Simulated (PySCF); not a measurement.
C2H6GaNO, singlet, at a GFN2-xTB geometry (such geometries of metal compounds can be far from the true shape); CASSCF(4,5)/STO-3G in PySCF.

Here is a job for PySCF.
```python
from pyscf import gto, scf, mcscf
import numpy

mol = gto.Mole()
mol.atom = '''
    Ga   -1.158655    0.252639    0.144923
    H    -1.631427   -0.526787    1.384285
    H    -1.932688    0.230662   -1.182502
    O    -0.161515    1.630167    0.453231
    H    -0.181931    2.555528    0.667440
    C     3.016775   -1.110532   -0.436816
    C     1.595259   -1.029108   -0.398178
    N     0.449577   -0.987806   -0.377654
    H     3.432243   -0.172921   -0.066890
    H     3.348973   -1.275448   -1.461639
    H     3.355997   -1.931705    0.194385
'''
mol.basis = 'sto-3g'
mol.charge = 0
mol.spin = 0
mol.verbose = 4
mol.build()

mf = scf.RHF(mol)
mf.kernel()
mc = mcscf.CASSCF(mf, 5, 4)
mc.fix_spin_(ss=0.0)
mc.kernel()
occ = numpy.linalg.eigvalsh(mc.fcisolver.make_rdm1(mc.ci, mc.ncas, mc.nelecas))[::-1]
ss = mc.fcisolver.spin_square(mc.ci, mc.ncas, mc.nelecas)[0]
print('natural occupations', occ.round(4), ' <S^2>', round(ss, 4))
```

What the program printed (banner, timings and long lists left out):

```
PySCF version 2.14.0

[INPUT] verbose = 4
[INPUT] num. atoms = 11
[INPUT] num. electrons = 64
[INPUT] charge = 0
[INPUT] spin (= nelec alpha-beta = 2S) = 0
[INPUT] symmetry False subgroup None
[INPUT] Mole.unit = angstrom
[INPUT] Symbol           X                Y                Z      unit          X                Y                Z       unit  Magmom
[...]
nuclear repulsion = 325.639432785774
number of shells = 26
number of NR pGTOs = 132
number of NR cGTOs = 44
basis = sto-3g
ecp = {}

******** <class 'pyscf.scf.hf.RHF'> ********
method = RHF
initial guess = minao
damping factor = 0
level_shift factor = 0
DIIS = <class 'pyscf.scf.diis.CDIIS'>
diis_start_cycle = 1
diis_space = 8
diis_damp = 0
SCF conv_tol = 1e-09
SCF conv_tol_grad = None
SCF max_cycles = 50
direct_scf = True
direct_scf_tol = 1e-13
Set gradient conv threshold to 3.16228e-05
Initial guess from minao.
init E= -2104.97750580696
[...]
cycle= 1 E= -2106.38996923137  delta_E= -1.41  |g|= 0.93  |ddm|= 4.03
[...]
cycle= 2 E= -2106.60215413998  delta_E= -0.212  |g|= 0.717  |ddm|= 1.97
[...]
cycle= 3 E= -2106.73057713248  delta_E= -0.128  |g|= 0.113  |ddm|= 0.807
[...]
cycle= 4 E= -2106.73600682988  delta_E= -0.00543  |g|= 0.0318  |ddm|= 0.184
[...]
cycle= 5 E= -2106.73676774556  delta_E= -0.000761  |g|= 0.00887  |ddm|= 0.0912
[...]
cycle= 6 E= -2106.7368795098  delta_E= -0.000112  |g|= 0.00418  |ddm|= 0.0365
[...]
cycle= 7 E= -2106.73691445986  delta_E= -3.5e-05  |g|= 0.00171  |ddm|= 0.026
[...]
cycle= 8 E= -2106.73692107284  delta_E= -6.61e-06  |g|= 0.000506  |ddm|= 0.0137
[...]
cycle= 9 E= -2106.7369215644  delta_E= -4.92e-07  |g|= 0.000209  |ddm|= 0.00326
[...]
cycle= 10 E= -2106.73692165139  delta_E= -8.7e-08  |g|= 5.83e-05  |ddm|= 0.00153
[...]
cycle= 11 E= -2106.73692165761  delta_E= -6.22e-09  |g|= 1.8e-05  |ddm|= 0.000422
[...]
cycle= 12 E= -2106.73692165817  delta_E= -5.59e-10  |g|= 1.04e-05  |ddm|= 9.86e-05
[...]
Extra cycle  E= -2106.73692165828  delta_E= -1.19e-10  |g|= 7.76e-06  |ddm|= 3.14e-05
converged SCF energy = -2106.73692165828

******** <class 'pyscf.mcscf.mc1step.CASSCF'> ********
CAS (2e+2e, 5o), ncore = 30, nvir = 9
max_cycle_macro = 50
max_cycle_micro = 4
conv_tol = 1e-07
conv_tol_grad = None
orbital rotation max_stepsize = 0.02
orbital rotation threshold for CI restart = 0.01
augmented hessian ah_max_cycle = 30
augmented hessian ah_conv_tol = 1e-12
augmented hessian ah_linear dependence = 1e-14
augmented hessian ah_level shift = 1e-08
augmented hessian ah_start_tol = 2.5
augmented hessian ah_start_cycle = 3
augmented hessian ah_grad_trust_region = 3
kf_trust_region = 3
kf_interval = 4
ci_response_space = 4
ci_grad_trust_region = 3
with_dep4 0
natorb = False
canonicalization = True
sorting_mo_energy = False
ao2mo_level = 2
internal_rotation = False
******** <class 'pyscf.fci.addons.SpinPenaltyFCISolver'> ********
max. cycles = 50
conv_tol = 1e-08
davidson only = True
linear dependence = 1e-12
level shift = 0.001
max iter space = 12
nroots = 1
pspace_size = 400
spin = None
CASCI E = -2106.73711839678  S^2 = 0.0000000
Set conv_tol_grad to 0.000316228
macro iter   1 ( 17 JK    4 micro), CASSCF E = -2106.73727874557  dE = -1.60348786e-04  S^2 = 0.0000000
               |grad[o]|=0.00133  |grad[c]|=0.0304  |ddm|=0.0539  |maxRot[o]|=0.0915
macro iter   2 (  7 JK    2 micro), CASSCF E = -2106.73752255528  dE = -2.43809709e-04  S^2 = 0.0000000
               |grad[o]|=0.00282  |grad[c]|=0.0121  |ddm|=0.0129  |maxRot[o]|=0.0699
macro iter   3 ( 12 JK    3 micro), CASSCF E = -2106.73825853626  dE = -7.35980980e-04  S^2 = 0.0000000
               |grad[o]|=0.00475  |grad[c]|=0.023  |ddm|=0.0539  |maxRot[o]|=0.105
macro iter   4 ( 21 JK    4 micro), CASSCF E = -2106.74029538955  dE = -2.03685329e-03  S^2 = 0.0000000
               |grad[o]|=0.0103  |grad[c]|=0.0913  |ddm|=0.0575  |maxRot[o]|=0.269
macro iter   5 ( 21 JK    4 micro), CASSCF E = -2106.74299957076  dE = -2.70418121e-03  S^2 = 0.0000000
[...]
macro iter  32 ( 21 JK    4 micro), CASSCF E = -2106.75624814090  dE = -5.53598106e-05  S^2 = 0.0000000
               |grad[o]|=0.00237  |grad[c]|=0.00183  |ddm|=0.00518  |maxRot[o]|=0.267
macro iter  33 ( 21 JK    4 micro), CASSCF E = -2106.75619416347  dE =  5.39774287e-05  S^2 = 0.0000000
               |grad[o]|=0.00205  |grad[c]|=0.00913  |ddm|=0.00659  |maxRot[o]|=0.118
macro iter  34 ( 21 JK    4 micro), CASSCF E = -2106.75624346963  dE = -4.93061580e-05  S^2 = 0.0000000
               |grad[o]|=0.00328  |grad[c]|=0.000626  |ddm|=0.00175  |maxRot[o]|=0.0223
macro iter  35 ( 21 JK    4 micro), CASSCF E = -2106.75627412798  dE = -3.06583479e-05  S^2 = 0.0000000
               |grad[o]|=0.0013  |grad[c]|=0.00195  |ddm|=0.00129  |maxRot[o]|=0.0656
macro iter  36 ( 12 JK    3 micro), CASSCF E = -2106.75627337044  dE =  7.57542239e-07  S^2 = 0.0000000
               |grad[o]|=0.000874  |grad[c]|=0.00416  |ddm|=0.00956  |maxRot[o]|=0.0874
macro iter  37 ( 21 JK    4 micro), CASSCF E = -2106.75627861131  dE = -5.24087136e-06  S^2 = 0.0000000
               |grad[o]|=0.00124  |grad[c]|=0.00152  |ddm|=0.00276  |maxRot[o]|=0.0106
macro iter  38 (  7 JK    2 micro), CASSCF E = -2106.75631391427  dE = -3.53029582e-05  S^2 = 0.0000000
               |grad[o]|=0.000713  |grad[c]|=0.00334  |ddm|=0.00615  |maxRot[o]|=0.0326
macro iter  39 (  7 JK    2 micro), CASSCF E = -2106.75634376601  dE = -2.98517480e-05  S^2 = 0.0000000
               |grad[o]|=0.00101  |grad[c]|=0.00282  |ddm|=0.00734  |maxRot[o]|=0.0321
macro iter  40 ( 10 JK    3 micro), CASSCF E = -2106.75637684828  dE = -3.30822695e-05  S^2 = 0.0000000
               |grad[o]|=0.00178  |grad[c]|=0.00132  |ddm|=0.00958  |maxRot[o]|=0.0854
macro iter  41 ( 19 JK    4 micro), CASSCF E = -2106.75627676994  dE =  1.00078340e-04  S^2 = 0.0000000
               |grad[o]|=0.00215  |grad[c]|=0.00784  |ddm|=0.00532  |maxRot[o]|=0.096
macro iter  42 ( 21 JK    4 micro), CASSCF E = -2106.75630802983  dE = -3.12598891e-05  S^2 = 0.0000000
               |grad[o]|=0.00279  |grad[c]|=0.00262  |ddm|=0.00312  |maxRot[o]|=0.0142
macro iter  43 (  7 JK    2 micro), CASSCF E = -2106.75635345387  dE = -4.54240339e-05  S^2 = 0.0000000
               |grad[o]|=0.00118  |grad[c]|=0.00389  |ddm|=0.0066  |maxRot[o]|=0.0365
macro iter  44 (  6 JK    2 micro), CASSCF E = -2106.75638667750  dE = -3.32236318e-05  S^2 = 0.0000000
               |grad[o]|=0.000762  |grad[c]|=0.00275  |ddm|=0.00686  |maxRot[o]|=0.0318
macro iter  45 ( 11 JK    3 micro), CASSCF E = -2106.75640113644  dE = -1.44589412e-05  S^2 = 0.0000000
               |grad[o]|=0.00153  |grad[c]|=0.00714  |ddm|=0.0171  |maxRot[o]|=0.0575
macro iter  46 (  7 JK    2 micro), CASSCF E = -2106.75646816207  dE = -6.70256263e-05  S^2 = 0.0000000
               |grad[o]|=0.00188  |grad[c]|=0.00578  |ddm|=0.0134  |maxRot[o]|=0.0478
macro iter  47 ( 10 JK    3 micro), CASSCF E = -2106.75646293248  dE =  5.22958453e-06  S^2 = 0.0000000
               |grad[o]|=0.00254  |grad[c]|=0.0101  |ddm|=0.0211  |maxRot[o]|=0.0458
macro iter  48 ( 21 JK    4 micro), CASSCF E = -2106.75655104103  dE = -8.81085530e-05  S^2 = 0.0000000
               |grad[o]|=0.00344  |grad[c]|=0.00235  |ddm|=0.00456  |maxRot[o]|=0.0296
macro iter  49 (  7 JK    2 micro), CASSCF E = -2106.75670805028  dE = -1.57009246e-04  S^2 = 0.0000000
               |grad[o]|=0.00278  |grad[c]|=0.0015  |ddm|=0.00667  |maxRot[o]|=0.0344
macro iter  50 ( 21 JK    4 micro), CASSCF E = -2106.75698424141  dE = -2.76191126e-04  S^2 = 0.0000000
               |grad[o]|=0.00377  |grad[c]|=0.00723  |ddm|=0.00558  |maxRot[o]|=0.112
1-step CASSCF not converged,  50 macro (848 JK 175 micro) steps
CASSCF canonicalization
Density matrix diagonal elements [1.96844305 1.98469832 0.00891012 0.00498577 0.03296275]
CASSCF energy = -2106.75698424141
CASCI E = -2106.75698424141  E(CI) = -5.89350254663850  S^2 = 0.0000000
natural occupations [1.9903e+00 1.9729e+00 2.7100e-02 8.5000e-03 1.2000e-03]  <S^2> 0.0
```

The run did not converge; its last values are not results.
